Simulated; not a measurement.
All-electron atom: Np V in [Xe] 4f14 5d10 5f3 6s1.5 6p6 7s0.5 (fractional occupations, a model configuration).

All-electron calculation, scalar-relativistic Kohn-Sham, MS2 meta-GGA, spin-polarised, spherical densities, finite nucleus; open shells are filled with parallel spins first (spin-orbit coupling, left out, can overturn this in heavy ions); meta-GGA in the generalised Kohn-Sham scheme; Fermi nuclear charge, rms radius 5.7436 fm. Program: a radial shooting solver on a logarithmic mesh with Libxc functionals.

Energy parts (hartree):
part                       energy
total                 -28744.2003
kinetic                33915.0964
electron-nucleus      -72721.6466
Hartree                10540.1068
exchange-correlation    -477.7569

Orbitals (lengths in bohr, moments of r in powers of bohr; r(90%) holds 90 % of the orbital's charge):
[
 {"orbital": "1s up", "occ.": "1", "eigenvalue (hartree)": "-4378.237", "<r>": "0.01343", "r(90%)": "0.0249", "<r^2>": "0.0002539", "<r^4>": "1.849e-07"},
 {"orbital": "1s down", "occ.": "1", "eigenvalue (hartree)": "-4378.236", "<r>": "0.01343", "r(90%)": "0.0249", "<r^2>": "0.0002539", "<r^4>": "1.849e-07"},
 {"orbital": "2s up", "occ.": "1", "eigenvalue (hartree)": "-823.8764", "<r>": "0.05637", "r(90%)": "0.0881", "<r^2>": "0.003785", "<r^4>": "0.00002517"},
 {"orbital": "2s down", "occ.": "1", "eigenvalue (hartree)": "-823.8746", "<r>": "0.05637", "r(90%)": "0.0881", "<r^2>": "0.003785", "<r^4>": "0.00002517"},
 {"orbital": "2p up", "occ.": "3", "eigenvalue (hartree)": "-682.3169", "<r>": "0.05269", "r(90%)": "0.0862", "<r^2>": "0.003405", "<r^4>": "0.00002317"},
 {"orbital": "2p down", "occ.": "3", "eigenvalue (hartree)": "-682.3151", "<r>": "0.05269", "r(90%)": "0.0862", "<r^2>": "0.003405", "<r^4>": "0.00002317"},
 {"orbital": "3s up", "occ.": "1", "eigenvalue (hartree)": "-210.1956", "<r>": "0.1454", "r(90%)": "0.214", "<r^2>": "0.02423", "<r^4>": "0.0008859"},
 {"orbital": "3s down", "occ.": "1", "eigenvalue (hartree)": "-210.1856", "<r>": "0.1454", "r(90%)": "0.214", "<r^2>": "0.02423", "<r^4>": "0.0008858"},
 {"orbital": "3p up", "occ.": "3", "eigenvalue (hartree)": "-170.9183", "<r>": "0.1499", "r(90%)": "0.224", "<r^2>": "0.02610", "<r^4>": "0.001066"},
 {"orbital": "3p down", "occ.": "3", "eigenvalue (hartree)": "-170.9068", "<r>": "0.1499", "r(90%)": "0.224", "<r^2>": "0.02610", "<r^4>": "0.001066"},
 {"orbital": "3d up", "occ.": "5", "eigenvalue (hartree)": "-137.3273", "<r>": "0.1365", "r(90%)": "0.211", "<r^2>": "0.02178", "<r^4>": "0.0008259"},
 {"orbital": "3d down", "occ.": "5", "eigenvalue (hartree)": "-137.3171", "<r>": "0.1365", "r(90%)": "0.211", "<r^2>": "0.02177", "<r^4>": "0.0008258"},
 {"orbital": "4s up", "occ.": "1", "eigenvalue (hartree)": "-55.26724", "<r>": "0.3145", "r(90%)": "0.449", "<r^2>": "0.1115", "<r^4>": "0.01777"},
 {"orbital": "4s down", "occ.": "1", "eigenvalue (hartree)": "-55.26061", "<r>": "0.3145", "r(90%)": "0.449", "<r^2>": "0.1116", "<r^4>": "0.01777"},
 {"orbital": "4p up", "occ.": "3", "eigenvalue (hartree)": "-42.41576", "<r>": "0.3391", "r(90%)": "0.489", "<r^2>": "0.1305", "<r^4>": "0.02478"},
 {"orbital": "4p down", "occ.": "3", "eigenvalue (hartree)": "-42.40948", "<r>": "0.3391", "r(90%)": "0.489", "<r^2>": "0.1304", "<r^4>": "0.02477"},
 {"orbital": "4d up", "occ.": "5", "eigenvalue (hartree)": "-29.63029", "<r>": "0.3518", "r(90%)": "0.520", "<r^2>": "0.1423", "<r^4>": "0.03113"},
 {"orbital": "4d down", "occ.": "5", "eigenvalue (hartree)": "-29.62097", "<r>": "0.3518", "r(90%)": "0.520", "<r^2>": "0.1423", "<r^4>": "0.03111"},
 {"orbital": "4f up", "occ.": "7", "eigenvalue (hartree)": "-16.18825", "<r>": "0.3474", "r(90%)": "0.537", "<r^2>": "0.1411", "<r^4>": "0.03538"},
 {"orbital": "4f down", "occ.": "7", "eigenvalue (hartree)": "-16.17232", "<r>": "0.3473", "r(90%)": "0.537", "<r^2>": "0.1410", "<r^4>": "0.03531"},
 {"orbital": "5s up", "occ.": "1", "eigenvalue (hartree)": "-13.57226", "<r>": "0.6537", "r(90%)": "0.921", "<r^2>": "0.4771", "<r^4>": "0.3181"},
 {"orbital": "5s down", "occ.": "1", "eigenvalue (hartree)": "-13.54327", "<r>": "0.6531", "r(90%)": "0.920", "<r^2>": "0.4761", "<r^4>": "0.3165"},
 {"orbital": "5p up", "occ.": "3", "eigenvalue (hartree)": "-9.60219", "<r>": "0.7351", "r(90%)": "1.04", "<r^2>": "0.6057", "<r^4>": "0.5218"},
 {"orbital": "5p down", "occ.": "3", "eigenvalue (hartree)": "-9.55974", "<r>": "0.7335", "r(90%)": "1.04", "<r^2>": "0.6030", "<r^4>": "0.5170"},
 {"orbital": "5d up", "occ.": "5", "eigenvalue (hartree)": "-5.43527", "<r>": "0.8583", "r(90%)": "1.25", "<r^2>": "0.8349", "<r^4>": "1.045"},
 {"orbital": "5d down", "occ.": "5", "eigenvalue (hartree)": "-5.36662", "<r>": "0.8553", "r(90%)": "1.24", "<r^2>": "0.8298", "<r^4>": "1.035"},
 {"orbital": "6s up", "occ.": "1", "eigenvalue (hartree)": "-3.31977", "<r>": "1.402", "r(90%)": "1.98", "<r^2>": "2.187", "<r^4>": "6.713"},
 {"orbital": "6s down", "occ.": "0.5", "eigenvalue (hartree)": "-3.23758", "<r>": "1.416", "r(90%)": "2.00", "<r^2>": "2.231", "<r^4>": "7.002"},
 {"orbital": "6p up", "occ.": "3", "eigenvalue (hartree)": "-2.29918", "<r>": "1.673", "r(90%)": "2.38", "<r^2>": "3.122", "<r^4>": "13.89"},
 {"orbital": "6p down", "occ.": "3", "eigenvalue (hartree)": "-2.23602", "<r>": "1.686", "r(90%)": "2.39", "<r^2>": "3.168", "<r^4>": "14.29"},
 {"orbital": "5f up", "occ.": "3", "eigenvalue (hartree)": "-1.66026", "<r>": "1.251", "r(90%)": "1.95", "<r^2>": "1.851", "<r^4>": "6.200"},
 {"orbital": "5f down", "occ.": "0", "eigenvalue (hartree)": "-1.56380", "<r>": "1.257", "r(90%)": "1.97", "<r^2>": "1.877", "<r^4>": "6.491"},
 {"orbital": "7s up", "occ.": "0.5", "eigenvalue (hartree)": "-1.18622", "<r>": "2.947", "r(90%)": "4.12", "<r^2>": "9.617", "<r^4>": "126.6"},
 {"orbital": "7s down", "occ.": "0", "eigenvalue (hartree)": "-1.11774", "<r>": "3.003", "r(90%)": "4.19", "<r^2>": "9.986", "<r^4>": "136.5"}
]

The highest occupied level is 7s up at -32.279 eV. The configuration is held as typed, so some empty levels lie below it. Summed over all electrons, <r^2> = 50.29 bohr^2, which gives a Langevin (diamagnetic) susceptibility term of -39.8 x 10^-6 cm^3/mol. The electron density at the nucleus is 7.462e+06 e/bohr^3 (large components only). The spin density at the nucleus is 1038.0 e/bohr^3 (1s 3.4, 2s 1.3, 3s -8.9, 4s 10.3, 5s -14.6, 6s 856.0, 7s 190.5). Spin moment in Bohr magnetons: 4.

Time and hardware: the calculation behind this took 0.21 s (wall time) on one thread (processor not recorded).
